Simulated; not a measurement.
Reactions of BrFGaHO, SMILES `[OH][Ga]([F])[Br]`.

Computed with an electronic-structure code on PBE0-D4/def2-TZVP structures; ΔE is electronic, products minus reactants. CBS: MP2 limit from def2 TZ/QZ plus the TZ coupled-cluster correction, frozen cores. This one scheme is used for every species, atoms too. Double bonds are as drawn, so ΔE can hold a change between cis and trans. Functionals use def2-TZVPP. Open shells (•) are unrestricted, without spin–orbit coupling. Spin–orbit coupling would lower the free atoms: a little for F, O; clearly for Br, Ga. Bonds to Br, Ga are less sure, by a few kJ/mol each and by 10 to 20 or more in all where they break to atoms, as the def2 sets lack core-valence functions. Scalar relativity is left out up to krypton. One conformer a species, not always the lowest.

```csv
reaction,PBE-D4 (kcal/mol),CCSD(T)/CBS(def2) (kcal/mol)
`[OH][Ga]([F])[Br]` + silanol → `[OH][Ga]([Br])[O][SiH3]` + H–F,3.1,0.1
`[OH][Ga]([F])[Br]` + H–F → `[OH][Ga]([F])[F]` + HBr,11.7,12.6
`[OH][Ga]([F])[Br]` → Br• + F• + Ga• + H• + O•,396.0,394.1
`[OH][Ga]([F])[Br]` + dimethylamine → `C[N](C)[Ga]([OH])[F]` + HBr,19.2,17.8
`[OH][Ga]([F])[Br]` → `[F][Ga][Br]`• + `[OH]`•,100.9,107.6
`[OH][Ga]([F])[Br]` + `OCC1CO1` → `O[CH2][Ga]([OH])[F]` + `BrC1CO1`,37.8,42.3
`[OH][Ga]([F])[Br]` + `FCCCl` → `[OH][GaH][Br]` + `FCC(F)Cl`,31.1,35.0
`[OH][Ga]([F])[Br]` + `S[Si]Br` → `[OH][Ga]([Br])[Br]` + `F[Si]S`,-15.3,-17.6
`[OH][Ga]([F])[Br]` + `[SiH3]O/C=C\S` → `[OH][Ga]([F])[SH]` + `[SiH3]O/C=C\Br`,11.0,11.2
`[OH][Ga]([F])[Br]` + `Br[SiH]1[NH][AlH]1` → `[F][Ga]([Br])[Br]` + `O[SiH]1[NH][AlH]1`,-12.3,-13.2
```

Largest T1 diagnostic: 0.015, for `F[Si]S`.

Wall times of runs on species here (2 to 13 atoms): PBE-D4/def2-TZVPP single point (25 runs), 0.2 to 6.5 s each on 2 to 4 threads, plus one NVIDIA H100 GPU for one of the runs; PBE0-D4/def2-TZVP vibrational analysis (19 runs), 1.2 s to 2.9 min each on 2 to 4 threads, plus one NVIDIA H100 GPU for one of the runs. They ran on various AMD EPYC, Arm Neoverse and Intel Xeon processors (where recorded). Some hosts and some GPUs were shared, and the program was a development build.
